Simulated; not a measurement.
Reactions of H₉NSi₂Sn (`N[SiH]([SiH3])[SnH3]`).

Isolated molecules relaxed with PBE0-D4/def2-TZVP; ΔE leaves out vibrations. CCSD(T)/CBS is the MP2 limit (def2-TZVPP, def2-QZVPP) plus CCSD(T) − MP2 in def2-TZVPP, frozen cores. This one scheme is used for every species. DFT in def2-TZVPP. No spin–orbit coupling; open shells (•) take unrestricted orbitals. def2 core potentials past Kr. For Sn, Y outer-core shells are correlated without core-valence functions, which leaves a few kJ/mol of doubt a bond. Each species was taken in one conformer, which may not be the lowest.

```tsv
reaction	ωB97X-V (kcal/mol)	CCSD/CBS(def2) (kcal/mol)	r2SCAN-D4 (kcal/mol)	PBE0-D4 (kcal/mol)	CCSD(T)/CBS(def2) (kcal/mol)
`N[SiH]([SiH3])[SnH3]` → `N[SiH][SiH3]`• + `[SnH3]`•	65.6	65.7	59.2	62.4	67.4
`N[SiH]([SiH3])[SnH3]` + H₂ → `N[SiH2][SnH3]` + SiH₄	-5.1	-5.5	-2.6	-2.1	-4.0
`N[SiH]([SiH3])[SnH3]` + H₂ → `N[SiH2][SiH3]` + `[SnH4]`	0.3	1.8	2.8	3.1	3.2
`N[SiH]([SiH3])[SnH3]` + `O[Si](O)(F)Cl` → `O[Si](F)(Cl)O[SiH3]` + `N[SiH2][SnH3]`	-23.8	-25.1	-21.9	-19.5	-23.9
`N[SiH]([SiH3])[SnH3]` + H₂O → `N[SiH](O)[SnH3]` + SiH₄	-24.5	-24.1	-23.6	-20.4	-23.3
`N[SiH]([SiH3])[SnH3]` + `C[N](C)[Y]([OH])[OH]` → `C[N](C)[Y]([OH])[O][SiH3]` + `N[SiH2][SnH3]`	-26.2	-27.6	-25.1	-22.4	-26.5
`N[SiH]([SiH3])[SnH3]` + `C#CCC` → `C#C[CH](C)[SnH3]` + `N[SiH2][SiH3]`	11.4	11.3	12.3	13.3	10.9
`N[SiH]([SiH3])[SnH3]` + `CCS` → `CC[S][SnH3]` + `N[SiH2][SiH3]`	-6.9	-7.1	-6.2	-5.2	-7.1
`N[SiH]([SiH3])[SnH3]` + NH₃ → `N[SiH](N)[SiH3]` + `[SnH4]`	-8.5	-6.9	-7.4	-5.5	-6.3
`N[SiH]([SiH3])[SnH3]` → `N[SiH2][SnH3]` + `[SiH2]`	59.3	55.7	63.0	62.0	57.2
```

Largest T1 diagnostic: 0.016, for `N[SiH][SiH3]`•.

Wall-clock times of runs on species here (2 to 17 atoms): PBE0-D4/def2-TZVPP single point (21 runs), 0.05 to 7.5 s each on 2 to 4 threads, plus one NVIDIA H100 GPU for 4 of the runs; PBE0-D4/def2-TZVP vibrational analysis (14 runs), 0.15 s to 3.2 min each on 2 to 4 threads, plus one NVIDIA H100 GPU for one of the runs. They ran on various AMD EPYC, Arm Neoverse and Intel Xeon processors (where recorded). Some hosts and some GPUs were shared, and the program was a development build.
